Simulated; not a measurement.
(EtBe-mu-NH2)2 (C4H14Be2N2), relaxed as a singlet with RKS PBE-D4/def2-SVP, starting from the GFN2-xTB geometry. Force threshold 0.02 eV/Å.

Start:

```
atom    x (Å)    y (Å)    z (Å)
 Be1  -1.0772  -1.1760  -0.3516
 Be2  -0.7357   0.9044  -0.3077
  C3  -0.1494  -2.6656  -0.2737
  C4   1.3108  -2.1845  -0.1998
  C5   0.4332   2.2212  -0.1795
  C6   0.8257   2.6174   1.2529
  N7  -1.2588  -0.0514  -1.6162
  N8  -1.4945  -0.0655   0.8660
  H9  -0.3090  -3.3116   0.5924
 H10  -0.2098  -3.3502  -1.1225
 H11   1.5778  -1.6100  -1.0844
 H12   1.4689  -1.5444   0.6658
 H13   2.0029  -3.0256  -0.1252
 H14  -2.2242   0.1214  -1.8627
 H15  -0.7744  -0.1145  -2.5020
 H16   0.1247   3.1458  -0.6787
 H17   1.3679   1.9641  -0.6912
 H18   1.2396   1.7671   1.7902
 H19  -0.0380   2.9778   1.8083
 H20   1.5767   3.4102   1.2533
 H21  -1.1691  -0.1339   1.8215
 H22  -2.4883   0.1039   0.9449
```

Estimate the energy that the relaxation releases and the steps that it takes.

30.3 kJ/mol, in 12 steps; 26 s on 4 threads of Arm Neoverse V1 on a shared host. No frequencies were taken in this run, so the end may be a saddle point.

Does the start keep its bonding?

By distances, no bond broke or formed. The bond that changes most is Be2–C5, from 1.77 to 1.71 Å (atoms count from 1).

Predict the relaxed structure.


Cartesian coordinates in Å:
```
Be -0.905 -1.193 -0.342
Be -0.650 1.063 -0.268
C -0.223 -2.766 -0.328
C 1.320 -2.716 -0.236
C 0.270 2.502 -0.152
C 0.681 2.957 1.259
N -1.036 0.008 -1.568
N -1.247 -0.051 0.897
H -0.614 -3.370 0.523
H -0.509 -3.336 -1.243
H 1.771 -2.163 -1.089
H 1.666 -2.199 0.687
H 1.798 -3.721 -0.228
H -2.008 0.130 -1.894
H -0.467 -0.033 -2.422
H -0.305 3.321 -0.652
H 1.179 2.408 -0.795
H 1.316 2.199 1.767
H -0.202 3.112 1.917
H 1.257 3.909 1.275
H -0.831 -0.124 1.833
H -2.261 0.060 1.059
```
Bond lengths (bridged metal pairs left out): 4 × Be–N 1.72 Å; 2 × Be–C 1.71 Å; 2 × C–C 1.54 to 1.55 Å; 10 × C–H 1.11 to 1.12 Å; 4 × H–N 1.03 Å.
